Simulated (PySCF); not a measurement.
How methods differ on the ionisation energy of Fr⁷²⁺

Fr⁷²⁺ [Ne] 3s2 3p3 (4S) → Fr⁷³⁺ [Ne] 3s2 3p2 (3P), as a difference of total energies. Calculation: PySCF 2.14, in an uncontracted even-tempered set (17 s from 24 bohr⁻², ratio 2.5; 12 p from 31 bohr⁻², ratio 2.5; 4 d from 120 bohr⁻², ratio 2.7; 4 f from 180 bohr⁻², ratio 2.7); the spin-free X2C one-electron Hamiltonian (Gaussian nucleus). Correlated levels: outer shells: 1s2 frozen; virtual orbitals above 40 to 60 times the deepest correlated orbital energy dropped. The calculations carry no spin-orbit coupling.

| method | ionisation energy (eV) |
| --- | --- |
| UHF | 9216.7 |
| MP2 (outer shells) | 9217.5 |
| SCS-MP2 (outer shells) | 9217.2 |
| CCSD (outer shells) | 9217.4 |
| CCSD(T) (outer shells) | 9217.4 |

Spin-orbit coupling is strong in these open shells (close to jj coupling). The scalar numbers leave it out and a first-order estimate fails, so it can dominate the gap to the real levels.

The ground level that NIST lists for one species does not belong to the high-spin term computed here, so part of any gap is the choice of state.

Breit and QED terms and the two-electron picture change are absent.

For comparison: 8950 ± 70 eV (theoretical estimate listed by NIST; NIST Atomic Spectra Database, ionization energies).
